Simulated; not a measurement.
Values are calculated unless marked as measured or tabulated.
How relativity changes the ionisation of the actinium ion Ac+ ([Rn] 7s2) to Ac2+ ([Rn] 7s1). Spin-unpolarised spherical Kohn-Sham, PBE, point nucleus unless stated (finite: rms radius 5.6697 fm), a radial shooting solver on a logarithmic mesh with Libxc functionals. A level marked "c x" has the speed of light scaled by that factor.

level,E(Ac+) (hartree),E(Ac2+) (hartree),IE (eV),HOMO,<r> HOMO (bohr)
non-rel.,-23725.8633,-23725.4636,10.876,7s,4.316
scalar-rel.,-25703.6893,-25703.2507,11.933,7s,3.933
"scalar-rel., finite nucleus",-25691.2852,-25690.8470,11.926,7s,3.936
Dirac,-25785.8948,-25785.4568,11.918,7s1/2,3.941
"Dirac, finite nucleus",-25773.2750,-25772.8373,11.911,7s1/2,3.943
"Dirac, c x 1.25",-24923.4000,-24922.9789,11.461,7s1/2,4.094
"Dirac, c x 3",-23910.8115,-23910.4087,10.963,7s1/2,4.281
"Dirac, c x 100",-23726.0262,-23725.6265,10.876,7s1/2,4.316

NIST Atomic Spectra Database: 11.75 eV (semi-empirical). The relativistic part of the total energy of Ac+ is -2047 hartree (Dirac, finite nucleus), 8.6 % of the non-relativistic value. Spin polarisation and multiplet splitting of open shells are left out at every level.

Beside tabulated values, note that relativity, absent from the non-relativistic runs, is large for the heavy elements, and spin-unpolarised runs miss the spin-polarisation part of the exchange energy of open shells, and scalar-relativistic runs lack spin-orbit coupling.

Time and hardware: 16 timed runs behind this took 0.18 to 0.29 s of wall time each (median 0.25 s), on one thread (processor not recorded).
